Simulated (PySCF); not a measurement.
**Spin states and ions at one geometry of Os(C2H2)4**

PySCF 2.14.0, UKS B3LYP, Os def2-SVP with ECP60, C def2-SVP, H def2-SVP; non-relativistic Hamiltonian with scalar-relativistic core potentials where named; density fitting; no spin-orbit coupling; singlets restricted, open shells unrestricted. The geometry is relaxed for charge 0, triplet, vacuum:

```xyz
17

Os    0.0000    0.0000   -0.1078
C     2.0085    0.0000    0.8092
C     2.1273    0.0000   -0.4536
H     2.3969    0.0000    1.8212
H     2.7831    0.0000   -1.3204
C     0.0000    2.0085    0.8092
C     0.0000    2.1273   -0.4536
H     0.0000    2.3969    1.8212
H     0.0000    2.7831   -1.3204
C    -2.0085    0.0000    0.8092
C    -2.1273    0.0000   -0.4536
H    -2.3969    0.0000    1.8212
H    -2.7831    0.0000   -1.3204
C     0.0000   -2.0085    0.8092
C     0.0000   -2.1273   -0.4536
H     0.0000   -2.3969    1.8212
H     0.0000   -2.7831   -1.3204
```

Energies count from the relaxed state; an electron taken off or put on is at rest in vacuum. Charges and spins are Mulliken's.

Question: Order these states by energy, lowest first.
A. charge 0, quintet, vacuum
B. charge 0, singlet, vacuum
C. charge 0, triplet, vacuum
D. charge -1, doublet, vacuum
E. charge +1, quartet, vacuum
F. charge -1, quartet, vacuum
G. charge +1, doublet, vacuum

Answer: D (-0.63 eV), C (0.00 eV), B (0.54 eV), F (0.76 eV), A (3.21 eV), G (6.23 eV), E (7.63 eV).

Question: How do charge and spin on the first atom follow?

Answer: 
| state | spin squared | charge on Os1 (e) | spin on Os1 (e) | dipole about the centre of mass (D) |
| --- | --- | --- | --- | --- |
| charge 0, triplet, vacuum | 2.01 | -0.04 | 1.40 | 0.70 |
| charge 0, singlet, vacuum | 0.00 | -0.20 | 0.00 | 0.60 |
| charge 0, quintet, vacuum | 6.02 | 0.10 | 1.96 | 0.65 |
| charge +1, doublet, vacuum | 0.77 | -0.03 | 0.90 | 0.53 |
| charge +1, quartet, vacuum | 3.76 | 0.08 | 1.89 | 1.80 |
| charge -1, doublet, vacuum | 0.76 | -0.17 | 0.86 | 1.51 |
| charge -1, quartet, vacuum | 3.77 | -0.04 | 1.36 | 0.31 |

With an electron taken off (doublet, the lower of the two states computed) the charges change, summed by element, by Os +0.01 e, C +0.42 e, H +0.57 e. The vertical ionisation energy is 6.23 eV, against −ε(HOMO) = 4.43 eV over both spins of the relaxed state. The level lies 1.8 eV too high, as is usual for semilocal functionals and global hybrids, which keep a self-interaction error.

With an electron put on (doublet, the lower of the two states computed) the charges change, summed by element, by Os -0.13 e, C -0.26 e, H -0.61 e. The vertical electron affinity is 0.63 eV, against −ε(LUMO) = 2.44 eV over both spins of the relaxed state. The basis has no diffuse functions, which an added electron needs. The added electron's level lies above zero.

Open shells may have lower solutions than those found.

No frequency check is given that shows the relaxed geometry to be a minimum, and it was reached by following one of several unstable modes of a saddle point.

Cost: 8 timed runs behind this (inputs of 17 atoms) took 4.7 s to 2.7 min of wall time each (median 9.4 s), on 4 threads of Intel Xeon 6975P-C (Granite Rapids). The hosts were shared, so the times are rough.
